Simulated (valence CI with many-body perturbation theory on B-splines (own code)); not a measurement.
## Fr⁴⁷⁺: what the settings do

Computed by valence CI with perturbative core correlation (CI+MBPT): four valence electrons over a frozen Dirac-Fock core [Kr], radial functions for each j: 6 s, 6 p, 5 d, 5 f, 1 g, with the one-electron correlation potential Σ1, the two-electron term Σ2, the three-electron term Σ3, Breit, model QED; selected CI, second order for the rest, scaled by the run's own slope (own B-spline code, finite nucleus).

No measured spectrum was set against this ion. As an estimate, large intervals hold to a few tenths of a per cent, small ones and those within an open d or f shell to about a per cent. Only levels of the ground parity were solved; by the run's estimate the other parity begins above the list, which can be wrong where configurations are misplaced.

The reference run has the lowest level (4d3/2^4) J=0 and an ionisation energy of 2565.47 eV. Its largest variational space holds 8737 state functions.

Levels are named by their leading jj configuration (3d3/2^4 stands for four electrons in 3d with j = 3/2), which in mixed levels can hold well under half, so a name can repeat and another be missing. Letters in brackets count levels of one name in rising energy.

Changed runs:
A. QED terms on → off
B. logarithmic knot step 0.27 → 0.33; highest l with Σ1, explicit Σ2 and valence Breit (higher l get mean screening factors) 3 → 2
C. scale of Σ2 1 → 0.8
D. scale of Σ2 1 → -1 (bad on purpose)

Excitation energies of the reference run in cm⁻¹, and shifts in cm⁻¹:

```
                    Level  Reference      A      B      C      D
      (4d3/2^3 4d5/2) J=1     312584   -875   -228   -151  -1475
      (4d3/2^3 4d5/2) J=4     363504   -875    +85   +478  +5161
      (4d3/2^3 4d5/2) J=2     374080   -896    +91   +305  +3088
      (4d3/2^3 4d5/2) J=3     386365   -888   +164   +528  +5428
(4d3/2^2 4d5/2^2) J=0 [a]     660657  -1745    -42   -409  -4055
(4d3/2^2 4d5/2^2) J=2 [a]     660734  -1728   -105   -131  -1209
(4d3/2^2 4d5/2^2) J=4 [a]     674971  -1752   -102   +144  +1791
(4d3/2^2 4d5/2^2) J=3 [a]     679858  -1751   -103   +171  +1926
    (4d3/2^2 4d5/2^2) J=5     697962  -1746    +52   +590  +6504
    (4d3/2^2 4d5/2^2) J=6     712600  -1748   +115   +856  +9409
    (4d3/2^2 4d5/2^2) J=1     715184  -1757   +146   +168  +1710
(4d3/2^2 4d5/2^2) J=3 [b]     727198  -1740   +217   +519  +5483
   Ionisation energy (eV)    2565.47  -0.16  -0.11  -0.53  -5.10
```

Cost: 5 timed runs behind this took 24 to 40 s of wall time each (median 38 s), on one thread of Arm Neoverse V1. The hosts were shared with other jobs.
